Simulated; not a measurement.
Calculated with an electronic-structure code (gas phase, PBE0-D4/def2-TZVP geometries, no zero-point term in ΔE). CCSD(T)/CBS adds triple-zeta CCSD(T) − MP2 to the extrapolated MP2 energy (def2 sets, frozen cores). This one scheme is used for every species. DFT in def2-TZVPP. Each species was taken in one conformer, which may not be the lowest.

Reaction (redistribution): `CO[Si](C)(O)Cl` + `SBCl` → `CO[SiH](C)O` + `SB(Cl)Cl`

**Question.** Is it downhill or uphill in electronic energy at CCSD(T)/CBS, and by how much? (Best estimate.)

**Answer.** The program gave: Uphill: ΔE = +48.6 kJ/mol.

**Question.** What do these levels give: PBE-D4, r2SCAN-D4, PBE0-D4, ωB97X-V, PBE, PBE0, SCS-MP2/def2-TZVPP, CCSD/def2-TZVPP, CCSD(T)/def2-TZVPP, SCS-MP2/def2-QZVPP, HF/CBS(def2), CCSD/CBS(def2)? (An estimate is asked.)

**Answer.** The calculation gave: PBE-D4 41.5, r2SCAN-D4 47.0, PBE0-D4 45.9, ωB97X-V 48.1, PBE 39.6, PBE0 44.1, SCS-MP2/def2-TZVPP 44.9, CCSD/def2-TZVPP 47.8, CCSD(T)/def2-TZVPP 46.0, SCS-MP2/def2-QZVPP 46.7, HF/CBS(def2) 56.4, CCSD/CBS(def2) 50.4 kJ/mol.

Largest T1 diagnostic among the species: 0.013.

From PBE to PBE0 (25 % exact exchange), in def2-TZVPP and without D4, ΔE moves by +4.5 kJ/mol. In def2-TZVPP, CCSD(T) changes the Hartree–Fock value by −9.8 kJ/mol (the triples alone add −1.8 kJ/mol) and MP2 changes it by −11.2 kJ/mol.

Wall-clock times of runs on species here (5 to 13 atoms): PBE0-D4/def2-TZVPP single point (4 runs), 1.3 to 13 s each on 2 to 4 threads, plus one NVIDIA H100 GPU for 2 of the runs; CCSD(T)/def2-QZVPP single point, 5.5 min on 2 threads. They ran on AMD EPYC 7R13 or Arm Neoverse V1 (where recorded). Some hosts and some GPUs were shared, and the program was a development build.
